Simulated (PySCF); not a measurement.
**Magnetisability: `CCC#CC1=CCC1`, C₈H₁₀**

Molfile (atoms numbered from 1):
```
C8H10
     RDKit          3D

 18 18  0  0  0  0  0  0  0  0999 V2000
    3.4183    0.0826   -0.8721 C   0  0  0  0  0  0  0  0  0  0  0  0
    2.5791   -0.9913   -0.1777 C   0  0  0  0  0  0  0  0  0  0  0  0
    1.1942   -0.5839   -0.0675 C   0  0  0  0  0  0  0  0  0  0  0  0
    0.0541   -0.1992   -0.0002 C   0  0  0  0  0  0  0  0  0  0  0  0
   -1.2808    0.2024    0.1025 C   0  0  0  0  0  0  0  0  0  0  0  0
   -1.9846    1.2852   -0.2586 C   0  0  0  0  0  0  0  0  0  0  0  0
   -3.2826    0.7573    0.2802 C   0  0  0  0  0  0  0  0  0  0  0  0
   -2.4803   -0.4988    0.7021 C   0  0  0  0  0  0  0  0  0  0  0  0
    4.4552   -0.2383   -0.9472 H   0  0  0  0  0  0  0  0  0  0  0  0
    3.0373    0.2711   -1.8736 H   0  0  0  0  0  0  0  0  0  0  0  0
    3.3805    1.0137   -0.3104 H   0  0  0  0  0  0  0  0  0  0  0  0
    2.9732   -1.1826    0.8258 H   0  0  0  0  0  0  0  0  0  0  0  0
    2.6292   -1.9279   -0.7426 H   0  0  0  0  0  0  0  0  0  0  0  0
   -1.7379    2.2070   -0.7526 H   0  0  0  0  0  0  0  0  0  0  0  0
   -3.7103    1.3255    1.1059 H   0  0  0  0  0  0  0  0  0  0  0  0
   -4.0575    0.5763   -0.4644 H   0  0  0  0  0  0  0  0  0  0  0  0
   -2.4240   -0.6712    1.7755 H   0  0  0  0  0  0  0  0  0  0  0  0
   -2.7718   -1.4215    0.2031 H   0  0  0  0  0  0  0  0  0  0  0  0
  1  2  1  0
  2  3  1  0
  3  4  3  0
  4  5  1  0
  5  6  2  0
  6  7  1  0
  7  8  1  0
  8  5  1  0
  1  9  1  0
  1 10  1  0
  1 11  1  0
  2 12  1  0
  2 13  1  0
  6 14  1  0
  7 15  1  0
  7 16  1  0
  8 17  1  0
  8 18  1  0
M  END
```

Computed with GIAO KT3/pcSseg-1 magnetisability, rotational g tensor and spin-rotation constants, non-relativistic, gas phase in PySCF 2.14.0. Geometry: GFN2-xTB.

**Question.** How diamagnetic is it, and how anisotropic?

**Answer.** Isotropic -1195 × 10⁻³⁰ J/T², or -71.9 × 10⁻⁶ cm³/mol; principal values -1262, -1176, -1146 × 10⁻³⁰ J/T², anisotropy 104 × 10⁻³⁰ J/T² (root of half the summed squared differences of the principal values). The susceptibility is in cgs units.

**Question.** Split it along the inertial axes a, b, c into diamagnetic and paramagnetic parts about the centre of mass, with the quadrupole moment.

**Answer.** 
| axis | χ (10⁻⁶ cm³/mol) | diamagnetic (10⁻⁶ cm³/mol) | paramagnetic (10⁻⁶ cm³/mol) | summed x² of all electrons (Å²) | quadrupole Θ (D Å) |
| --- | --- | --- | --- | --- | --- |
| a | -75.8 | -267.0 | 191.2 | 379.7 | +7.94 |
| b | -69.2 | -1681.1 | 1611.9 | 46.4 | -2.97 |
| c | -70.8 | -1807.6 | 1736.8 | 16.6 | -4.97 |

Anisotropies 2χaa − χbb − χcc = -11.5 and 2χbb − χaa − χcc = +8.1 × 10⁻⁶ cm³/mol. Θ is traceless in Buckingham's convention.

**Question.** And the rotational g tensor?

**Answer.** 
| axis | rotational constant (GHz) | g | nuclear part | electronic part |
| --- | --- | --- | --- | --- |
| a | 8.0746 | -0.0390 | 0.6863 | -0.7253 |
| b | 0.7874 | -0.0038 | 0.5924 | -0.5962 |
| c | 0.7305 | -0.0026 | 0.5935 | -0.5961 |

Asymmetric top; isotopes 12C, 1H; no vibrational averaging.

Timing: the PySCF run behind this (18 atoms in its input) took 33 s (wall time) on one thread of AMD EPYC 9R45, with a peak memory of 0.64 GiB. The host was shared, so the time is rough.
